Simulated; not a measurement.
Reactions of CH7BO2SiTe (`C[SiH2][Te]B(O)O`).

Computed with an electronic-structure code on PBE0-D4/def2-TZVP structures; ΔE is electronic, products minus reactants. CBS: MP2 limit from def2 TZ/QZ plus the TZ coupled-cluster correction, frozen cores. This one scheme is used for every species. DFT in def2-TZVPP. def2 core potentials past Kr. For Te outer-core shells are correlated without core-valence functions, which leaves a few kJ/mol of doubt a bond. One conformer a species, not always the lowest.

```
                                                                   reaction  PBE0-D4 (kcal/mol)
    `C[SiH2][Te]B(O)O` + `NB(F)[SiH3]` → `CNB(F)[SiH3]` + `OB(O)[Te][SiH3]`                18.3
                       `C[SiH2][Te]B(O)O` + H₂O → `OB(O)O` + `C[SiH2][TeH]`               -19.8
`C[SiH2][Te]B(O)O` + `F[SiH2][SiH3]` → `OB(O)[SiH2]F` + `C[SiH2][Te][SiH3]`                -0.6
           `C[SiH2][Te]B(O)O` + `F[SiH3]` → `C[SiH2][TeH]` + `OB(O)[SiH2]F`                14.9
```

Question: Give the CCSD(T)/CBS values in the same order. (An estimate is asked.)

Answer: the program gave: 19.5, -18.9, -0.5, 17.0 kcal/mol.

Largest T1 diagnostic: 0.013, for `OB(O)[SiH2]F`.

Wall-clock times of runs on species here: PBE0-D4/def2-TZVP vibrational analysis (8 runs), 0.8 s to 3.1 min each. They ran on 2 to 4 threads of various AMD EPYC, Arm Neoverse and Intel Xeon processors (where recorded). Some shared hosts; development build.
